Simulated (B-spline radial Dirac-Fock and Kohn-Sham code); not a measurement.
Z = 108 (hassium), transition energy 71.9 keV. These are calculated numbers from a B-spline atomic structure program; the model is a Dirac-Hartree-Slater potential of the neutral atom with a Latter tail (no hole, which puts coefficients of high multipoles low close above an edge), finite nucleus with surface currents. The K shell is not open to conversion at this energy. Subshells that would emit electrons below 1 keV are left out.

Q: A pure transition shows α(L) = 4630, L1/L2 = 0.0341 and L1/L3 = 0.0696. What is its multipolarity?
A. E2
B. M3
C. E1
D. E3
E. M1
F. M2
G. E4
H. M4

A: D. For comparison, α(L), L1/L2, L1/L3 are E1 0.325, 0.704, 0.867; E2 183, 0.0572, 0.0988; E4 56800, 0.0251, 0.0478; M1 50.1, 5.96, 390; M2 1030, 12.0, 2.81; M3 28000, 12.6, 0.272; M4 545000, 11.6, 0.0759.
